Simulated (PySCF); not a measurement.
B2F4. Atoms are numbered in the order given.

```xyz
6

F      1.5527     0.7971     0.7894
B      0.8609     0.0000     0.0000
F      1.5527    -0.7971    -0.7894
B     -0.8609     0.0000     0.0000
F     -1.5527     0.7971    -0.7894
F     -1.5527    -0.7971     0.7894
```

The structure is a stationary point at PBE0-D3(BJ)/def2-SVP. One conformer was computed; it need not be the lowest.

All values below come from ωB97X/def2-TZVP (PySCF).

ESP charges are fitted to the potential on shells at 1.4 to 2.0 van der Waals radii. Atomic charges (e):

| atom | IAO | Mulliken | Löwdin | ESP fit | meta-Löwdin |
|---|---|---|---|---|---|
| F1 | -0.31 | -0.21 | 0.36 | -0.22 | (withheld) |
| B2 | 0.61 | 0.41 | -0.72 | 0.44 | (withheld) |
| F3 | -0.31 | -0.21 | 0.36 | -0.22 | (withheld) |
| B4 | 0.61 | 0.41 | -0.72 | 0.44 | (withheld) |
| F5 | -0.31 | -0.21 | 0.36 | -0.22 | (withheld) |
| F6 | -0.31 | -0.21 | 0.36 | -0.22 | (withheld) |

Problem. Fill in the missing entries. (An estimate is asked for; the answer gives what the named calculation found.)

Solution. 
- F1, meta-Löwdin: -0.28
- B2, meta-Löwdin: 0.56
- F3, meta-Löwdin: -0.28
- B4, meta-Löwdin: 0.56
- F5, meta-Löwdin: -0.28
- F6, meta-Löwdin: -0.28

Computed Mayer and Wiberg (Löwdin basis) orders of the bonds:
```csv
bond,Mayer,Wiberg
F1–B2,1.24,2.11
B2–F3,1.24,2.11
B2–B4,0.92,1.01
B4–F5,1.24,2.11
B4–F6,1.24,2.11
```
